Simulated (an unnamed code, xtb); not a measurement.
# C3H7NOSi: which of two isomers lies lower

Structure X is `O[Si@@H]1C=CCN1`, a singlet and structure Y is `CO[Si@H](C)C#N`, a singlet. Both are isolated molecules in the gas phase, relaxed with r2SCAN-D4/def2-SVP; the shapes shown needn't be the lowest conformers.

X (Å):

```yaml
atoms:
  - { symbol: C, position_ang: [0.0781, -0.8870, -0.0047] }
  - { symbol: C, position_ang: [1.3144, -1.3722, 0.2298] }
  - { symbol: C, position_ang: [2.2094, -1.5993, -0.9561] }
  - { symbol: N, position_ang: [1.4900, -1.1783, -2.1385] }
  - { symbol: O, position_ang: [-0.4199, 0.9777, -2.3170] }
  - { symbol: Si, position_ang: [-0.1149, -0.5937, -1.8369] }
  - { symbol: H, position_ang: [0.1954, 1.6323, -1.9640] }
  - { symbol: H, position_ang: [-1.2069, -1.3173, -2.5415] }
  - { symbol: H, position_ang: [-0.6234, -0.7022, 0.8149] }
  - { symbol: H, position_ang: [1.7058, -1.6110, 1.2276] }
  - { symbol: H, position_ang: [2.4927, -2.6735, -0.9917] }
  - { symbol: H, position_ang: [3.1639, -1.0482, -0.8079] }
  - { symbol: H, position_ang: [1.9341, -1.3562, -3.0305] }
```

Y (Å):

```tsv
atom	x (Å)	y (Å)	z (Å)
C	2.8761	1.2621	-0.3473
C	-0.1124	-1.2823	1.2178
C	-0.4948	1.4100	-0.1343
N	-1.1738	2.0495	-0.8328
O	2.0696	0.1994	0.1252
Si	0.6437	0.3846	0.9443
H	3.2388	1.8976	0.4811
H	3.7478	0.8310	-0.8609
H	2.3270	1.8989	-1.0642
H	0.8240	1.1767	2.1950
H	-1.0865	-1.1931	1.7236
H	-0.2649	-1.7951	0.2557
H	0.5472	-1.9048	1.8424
```

Quicker runs give these differences E(Y) − E(X): GFN2-xTB +29.6 kcal/mol; HF/STO-3G −16.5 kcal/mol (at GFN2-xTB geometries); r2SCAN-D4/def2-SVP//GFN2-xTB +15.2 kcal/mol.

Problem. Estimate E(Y) − E(X) at the level CCSD(T)/def2-SVP + ΔMP2/def2-TZVPP.

Solution. Calculated at CCSD(T)/def2-SVP + ΔMP2/def2-TZVPP: E(Y) − E(X) = +12.0 kcal/mol, so structure X lies lower.

The same difference at several levels:

```csv
level,geometry,E(Y) − E(X) (kcal/mol),departure from the last row (kcal/mol),"job, with rough time for the two"
GFN2-xTB,GFN2-xTB,+29.6,+17.6,optimisation
HF/STO-3G,GFN2-xTB,−16.5,−28.5,"single point, 0.88 s"
r2SCAN-D4/def2-SVP//GFN2-xTB,GFN2-xTB,+15.2,+3.2,"single point, 7.1 s"
r2SCAN-D4/def2-SVP,r2SCAN-D4/def2-SVP,+15.7,+3.7,"optimisation, 79 s"
HF/def2-SVP,r2SCAN-D4/def2-SVP,+6.1,−5.8,part of the CCSD(T) run
MP2/def2-SVP,r2SCAN-D4/def2-SVP,+6.5,−5.5,part of the CCSD(T) run
CCSD(T)/def2-SVP,r2SCAN-D4/def2-SVP,+6.7,−5.3,single point
CCSD(T)/def2-SVP + ΔMP2/def2-TZVPP,r2SCAN-D4/def2-SVP,+12.0,,"single point, 88 s"
```

As drawn, Y has 1 C–O, 1 C–Si, 1 C≡N, 2 C–H in place of 1 C=C, 1 C–C, 1 C–N, 1 N–Si, 1 O–H, 1 N–H. Structure X has a 5-membered ring, Y no ring.

HF/STO-3G puts the two in the other order. The largest departure from CCSD(T)/def2-SVP + ΔMP2/def2-TZVPP is that of HF/STO-3G, 28.5 kcal/mol. The last row adds to CCSD(T) the change of the MP2 difference between the two basis sets, here +5.3 kcal/mol, a large step that makes the value less sure.

With thermal terms from frequencies at re-optimised GFN2-xTB minima (ideal gas, soft modes damped towards free rotors, one conformer each, 298.15 K, 1 atm): the zero-point term adds −1.6 kcal/mol; ΔH is +11.7 and ΔG +8.0 kcal/mol.

The correlated steps freeze 10 core orbitals. Codes used: unnamed code, xtb 6.7.1; the last row on 2 threads of Intel(R) Xeon(R) Processor @ 2.70GHz on a shared host.

Wall time of the runs with 13 atoms in the input: unnamed code (10 runs), 0.43 to 45 s each. They ran on 2 threads of Intel Xeon at 2.7 GHz. Each time covers all that its run computed. The machines were shared, and the unnamed code was a development build.
